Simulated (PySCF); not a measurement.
H₃AsF₂OSi (SMILES O[Si](F)(F)[AsH2]), singlet, at a GFN2-xTB geometry; PySCF with HF/6-31G, IEF-PCM(2-propanol).

PySCF was given this input:
```python
from pyscf import gto, scf, solvent

mol = gto.Mole()
mol.atom = '''
    O    -1.18046644    1.71359913   -0.22047765
    Si   -0.79410617    0.16229506   -0.05507743
    F    -1.50303872   -0.66550527   -1.23869964
    F    -1.62116500   -0.43509076    1.18917118
    As    1.43444849   -0.28857800    0.10511148
    H    -2.08859931    2.00427760   -0.29539114
    H     1.68697786    0.93546871    0.93758555
    H     1.74387264    0.50776778   -1.13021211
'''
mol.basis = '6-31g'
mol.verbose = 4
mol.build()

mf = scf.RHF(mol)
mf = mf.PCM()
mf.with_solvent.method = 'IEF-PCM'
mf.with_solvent.eps = 19.264
mf.kernel()
```

Question: What does PySCF print? Leave out banner, timings and long lists.

Answer: 
```
PySCF version 2.14.0

[INPUT] verbose = 4
[INPUT] num. atoms = 8
[INPUT] num. electrons = 76
[INPUT] charge = 0
[INPUT] spin (= nelec alpha-beta = 2S) = 0
[INPUT] symmetry False subgroup None
[INPUT] Mole.unit = angstrom
[INPUT] Symbol           X                Y                Z      unit          X                Y                Z       unit  Magmom
[INPUT]  1 O     -1.180466440000   1.713599130000  -0.220477650000 AA   -2.230758270840   3.238233042993  -0.416642375088 Bohr   0.0
[INPUT]  2 Si    -0.794106170000   0.162295060000  -0.055077430000 AA   -1.500643175127   0.306693214770  -0.104081258345 Bohr   0.0
[INPUT]  3 F     -1.503038720000  -0.665505270000  -1.238699640000 AA   -2.840331535417  -1.257622694755  -2.340803070197 Bohr   0.0
[INPUT]  4 F     -1.621165000000  -0.435090760000   1.189171180000 AA   -3.063557852731  -0.822202375729   2.247207845426 Bohr   0.0
[INPUT]  5 As     1.434448490000  -0.288578000000   0.105111480000 AA    2.710714785896  -0.545333385575   0.198631909748 Bohr   0.0
[INPUT]  6 H     -2.088599310000   2.004277600000  -0.295391140000 AA   -3.946880679856   3.787535741601  -0.558208354223 Bohr   0.0
[INPUT]  7 H      1.686977860000   0.935468710000   0.937585550000 AA    3.187926133605   1.767779660000   1.771779907850 Bohr   0.0
[INPUT]  8 H      1.743872640000   0.507767780000  -1.130212110000 AA    3.295441685722   0.959542039078  -2.135791350567 Bohr   0.0

nuclear repulsion = 464.567690325988
number of shells = 39
number of NR pGTOs = 214
number of NR cGTOs = 73
basis = 6-31g
ecp = {}

******** <class 'pyscf.solvent._attach_solvent.PCMRHF'> ********
method = PCMRHF
initial guess = minao
damping factor = 0
level_shift factor = 0
DIIS = <class 'pyscf.scf.diis.CDIIS'>
diis_start_cycle = 1
diis_space = 8
diis_damp = 0
SCF conv_tol = 1e-09
SCF conv_tol_grad = None
SCF max_cycles = 50
direct_scf = True
direct_scf_tol = 1e-13
******** <class 'pyscf.solvent.pcm.PCM'> (In testing) ********

WARN: PCM is an experimental feature. It is still in testing.
Features and APIs may be changed in the future.

lebedev_order = 29 (302 grids per sphere)
eps = 19.264
frozen = False
Set gradient conv threshold to 3.16228e-05
Initial guess from minao.
PCM E_diel = -0.000987125140512738
Solvent Energy = -0.000987125140512738
init E= -2797.96957206368
  HOMO = -0.298384144729162  LUMO = 0.0708468360653707  gap/eV = 10.04729
PCM E_diel = -0.0231101927435151
Solvent Energy = -0.0231101927435151
cycle= 1 E= -2798.16388090623  delta_E= -0.194  |g|= 0.71  |ddm|= 2.64
  HOMO = -0.399363815581546  LUMO = 0.113348484124935  gap/eV = 13.95161
PCM E_diel = -0.017709733576485
Solvent Energy = -0.017709733576485
cycle= 2 E= -2798.24590464787  delta_E= -0.082  |g|= 0.396  |ddm|=    1
  HOMO = -0.393571524593501  LUMO = 0.12095009211255  gap/eV = 14.00085
PCM E_diel = -0.0189949629364949
Solvent Energy = -0.0189949629364949
cycle= 3 E= -2798.27157024148  delta_E= -0.0257  |g|= 0.0387  |ddm|= 0.277
  HOMO = -0.391819657854488  LUMO = 0.126487364088525  gap/eV = 14.10385
PCM E_diel = -0.0188470402153879
Solvent Energy = -0.0188470402153879
cycle= 4 E= -2798.27236020468  delta_E= -0.00079  |g|= 0.00879  |ddm|= 0.0983
  HOMO = -0.392460764462266  LUMO = 0.126411442521121  gap/eV = 14.11923
PCM E_diel = -0.0188517126084465
Solvent Energy = -0.0188517126084465
cycle= 5 E= -2798.2724090289  delta_E= -4.88e-05  |g|= 0.0034  |ddm|= 0.0262
  HOMO = -0.392840364078599  LUMO = 0.126285067690073  gap/eV = 14.12612
PCM E_diel = -0.0188533104722554
Solvent Energy = -0.0188533104722554
cycle= 6 E= -2798.2724133775  delta_E= -4.35e-06  |g|= 0.000781  |ddm|= 0.00749
  HOMO = -0.392843951909309  LUMO = 0.126325546289167  gap/eV = 14.12732
PCM E_diel = -0.0188528403817608
Solvent Energy = -0.0188528403817608
cycle= 7 E= -2798.27241375318  delta_E= -3.76e-07  |g|= 0.000229  |ddm|= 0.00238
  HOMO = -0.392836640476121  LUMO = 0.126332626761393  gap/eV = 14.12732
PCM E_diel = -0.0188526088578203
Solvent Energy = -0.0188526088578203
cycle= 8 E= -2798.27241377117  delta_E= -1.8e-08  |g|= 7.41e-05  |ddm|= 0.000389
  HOMO = -0.392840048328283  LUMO = 0.126330434416918  gap/eV = 14.12735
PCM E_diel = -0.0188523442323184
Solvent Energy = -0.0188523442323184
cycle= 9 E= -2798.27241377406  delta_E= -2.89e-09  |g|= 1.48e-05  |ddm|= 0.000184
  HOMO = -0.392840234488292  LUMO = 0.126329426872674  gap/eV = 14.12733
PCM E_diel = -0.0188523307173754
Solvent Energy = -0.0188523307173754
cycle= 10 E= -2798.27241377425  delta_E= -1.89e-10  |g|= 3.58e-06  |ddm|= 5.79e-05
  HOMO = -0.392839931676651  LUMO = 0.12632934539977  gap/eV = 14.12732
PCM E_diel = -0.0188523399114518
Solvent Energy = -0.0188523399114518
Extra cycle  E= -2798.27241377425  delta_E= -1.82e-12  |g|= 1.59e-06  |ddm|= 1.18e-05
converged SCF energy = -2798.27241377425
```
